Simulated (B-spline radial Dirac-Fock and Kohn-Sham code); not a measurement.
## Binding energies of Ds⁷³⁺

System: Ds⁷³⁺, configuration [Kr] 4d1 (predicted ground configuration); nuclear rms radius 6.0522 fm (A = 282).

Model: relaxed Dirac-Fock hole states (ΔSCF) with Breit and QED corrections and a finite nucleus. Program: a radial B-spline solver. Electron correlation is not included. Energies are counted from the vacuum level.

All terms are in eV, carry their sign (relaxation lowers the binding energy) and add up to the binding energy; ⟨r⟩ is the mean radius of the orbital in the initial state.

| subshell | −ε (Koopmans) | relaxation | Breit | QED | binding energy | ⟨r⟩ (bohr) |
| --- | --- | --- | --- | --- | --- | --- |
| 1s | 188133.2 | -79.36 | -924.91 | -494.67 | 186634.3 | 0.010 |
| 2s | 41989.0 | -29.88 | -130.41 | -93.48 | 41735.2 | 0.042 |
| 2p1/2 | 40943.2 | -37.08 | -214.61 | -18.22 | 40673.3 | 0.033 |
| 2p3/2 | 31132.3 | -26.66 | -94.96 | -14.05 | 30996.6 | 0.045 |
| 3s | 14666.3 | -7.09 | -30.47 | -21.78 | 14607.0 | 0.109 |
| 3p1/2 | 14188.2 | -8.46 | -48.92 | -4.89 | 14125.9 | 0.101 |
| 3p3/2 | 11730.3 | -5.72 | -21.11 | -4.44 | 11699.0 | 0.122 |
| 3d3/2 | 11018.9 | -7.92 | -20.09 | 1.09 | 10991.9 | 0.104 |
| 3d5/2 | 10585.8 | -6.96 | -13.73 | 0.16 | 10565.2 | 0.110 |
| 4s | 6985.9 | -0.99 | -10.43 | -7.29 | 6967.2 | 0.220 |
| 4p1/2 | 6751.8 | -1.21 | -16.12 | -1.58 | 6732.9 | 0.214 |
| 4p3/2 | 5907.8 | -0.81 | -6.89 | -1.57 | 5898.5 | 0.245 |
| 4d | 5513.5 | -0.89 | -4.94 | 0.12 | 5507.8 | 0.240 |

For the deepest level, K (1s), the Breit terms make up -0.496 % of the binding energy, QED -0.265 % and orbital relaxation -0.043 %.

Spin-orbit splittings: 2p 9676.7 eV, 3p 2426.9 eV, 3d 426.7 eV, 4p 834.4 eV.

Going to the tabulated ground configuration of the next ion removes an electron from N4,5 (4d), computed at 5507.8 eV. NIST lists 5600 ± 90 eV as the ionisation energy of this species (theoretical), +92.19 eV from the computed value. Where a p, d or f shell is open in either ion the computed value averages over both j values and all terms, while the table refers to the lowest levels; that difference holds spin-orbit splitting (largest in heavy or highly charged ions), term energies where several electrons share open shells, and correlation, and it can reach 10 % or more.
